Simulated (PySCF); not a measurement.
B(F)3(HOMe) (CH4BF3O), SMILES CO.FB(F)F (of its parts, which are bonded in the computed structure), neutral, multiplicity 1. Atoms are numbered in the order given.

```xyz
10

B      0.2073     0.5582    -0.2457
F      1.3366     0.6278    -0.9886
F      0.1909     1.2224     0.9297
F     -0.9575     0.5879    -0.9481
C     -0.9042    -1.5789     0.9019
O      0.2863    -1.0741     0.2700
H     -1.7492    -1.5721     0.1988
H     -1.1074    -0.8942     1.7333
H     -0.7079    -2.5886     1.2865
H      0.5333    -1.6129    -0.4985
```

The structure is a stationary point at r2SCAN-D4/def2-SVP. The structure was generated by enumeration; whether it is a known compound was not checked.

All values below come from KT2/pcSseg-1 in PySCF.

GIAO shieldings, no solvent; atoms alike by connectivity are averaged. δ = σ(ref) − σ: ¹¹B against BF3 (σ = 89.8 ppm); ¹⁹F against CFCl3 (σ = 127.1 ppm); ¹³C against TMS (σ = 185.1 ppm); ¹⁷O against H2O (σ = 330.4 ppm); ¹H against TMS (σ = 31.47 ppm), references at their B3LYP-D3(BJ)/def2-TZVP geometries, non-relativistic.

| nucleus | atoms | count | δ (ppm) |
|---|---|---|---|
| ¹¹B | B1 | 1 | -9.4 |
| ¹⁹F | F2, F3, F4 | 3 | -202.6 |
| ¹³C | C5 | 1 | 57.1 |
| ¹⁷O | O6 | 1 | 62.4 |
| ¹H | H7, H8, H9 | 3 | 4.07 |
| ¹H | H10 | 1 | 2.05 |
